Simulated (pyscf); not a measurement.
A first-order saddle from PySCF, ωB97X-D3(BJ)/def2-SVP:

```xyz
7

F     -0.9278    -0.5293     0.5225
Si    -1.7374     1.0544    -0.3900
F     -0.9824     0.8911    -1.8287
H     -2.9956     0.2301    -0.5672
Si     0.1227     0.7583     1.1718
H     -0.2058     0.7469     2.6294
H      1.4794     0.1482     1.0029
```
Charge 0, spin multiplicity 2.

Surface: doublet, charge 0. Lowest wavenumbers (cm⁻¹): 244i, 116, 155, 277, 366.

Question: What reaction is this the transition state of?

Answer: F–SiH•–SiH₂–F <-> F–SiH(F)–SiH₂•, a group migration read from left to right: F–Si broken and F–Si formed. At ωB97M-D3(BJ)/def2-TZVP it lies +32.5 kcal/mol from the left side and +42.2 kcal/mol from the right (each side as separated species at their lowest minima found). One saddle was located; it need not be the lowest between these sides.
